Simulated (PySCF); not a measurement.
PySCF was given this input:
```python
from pyscf import gto, scf, dft
from pyscf.prop import polarizability

mol = gto.Mole()
mol.atom = '''
    O    -0.00000000   -0.00000000   -1.99736789
    B    -0.00000000   -0.00000000   -0.80940330
    B     0.00000000    0.00000000    0.80940330
    O     0.00000000    0.00000000    1.99736789
'''
mol.basis = '6-31+g*'
mol.verbose = 4
mol.build()

mf = dft.RKS(mol)
mf.xc = 'pbe'
mf.kernel()
alpha = mf.Polarizability().polarizability()[2, 2]
print('alpha_zz =', alpha)
```

Question: Predict the total energy from PBE/6-31+G*, polarisability run with PySCF.

Answer: -200.0067 Eh

Question: What is the computed dipole moment (PBE/6-31+G*, polarisability)?

Answer: 0.00 D

Question: What is the computed Mulliken (on the basis functions themselves) charges in atom order (PBE/6-31+G*, polarisability)?

Answer: O1 -0.51, B2 0.51, B3 0.51, O4 -0.51

Question: Give the number of basis functions at the level PBE/6-31+G*, polarisability.

Answer: 72

Question: Estimate the polarisability along z that PBE/6-31+G*, polarisability returns for this input.

Answer: 46.6 bohr³

Question: Predict the HOMO-LUMO gap from PBE/6-31+G*, polarisability.

Answer: 6.22 eV
